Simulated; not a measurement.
The numbers below are computed, except where a source is named.
Zr, 40 electrons, occupied as [Kr] 4d2 5s2 (the NIST ground configuration).

Code: a radial shooting solver on a logarithmic mesh with Libxc functionals. Model: scalar-relativistic Kohn-Sham, PBEsol, spin-polarised, spherical densities, point nucleus; open shells are filled with parallel spins first (spin-orbit coupling, left out, can overturn this in heavy ions).

Energy parts (hartree):
part                       energy
total                 -3596.50455
kinetic                3697.70179
electron-nucleus      -8662.30842
Hartree                1479.94557
exchange-correlation   -111.84350

Orbitals (lengths in bohr, moments of r in powers of bohr):
orbital,occ.,eigenvalue (hartree),<r>
1s down,1,-654.6242,0.03708
1s up,1,-654.6240,0.03708
2s up,1,-90.70724,0.1627
2s down,1,-90.70202,0.1627
2p up,3,-80.90509,0.1418
2p down,3,-80.90124,0.1418
3s up,1,-14.85157,0.4588
3s down,1,-14.84846,0.4588
3p up,3,-11.65952,0.4624
3p down,3,-11.65609,0.4624
3d up,5,-6.41696,0.4527
3d down,5,-6.41184,0.4526
4s up,1,-2.01261,1.215
4s down,1,-1.97884,1.210
4p up,3,-1.20601,1.373
4p down,3,-1.16655,1.365
5s up,1,-0.17416,3.644
4d up,2,-0.14983,2.260
5s down,1,-0.14922,3.822
4d down,0,-0.10669,2.378
5p up,0,-0.05834,4.966
5p down,0,-0.04651,5.342

The highest occupied level is 5s down at -4.061 eV. Spin moment in Bohr magnetons: 2. The density falls to 0.001 e/bohr^3 at r = 5.07 bohr.

The run behind this needed 0.23 s of wall time on one thread (processor not recorded).
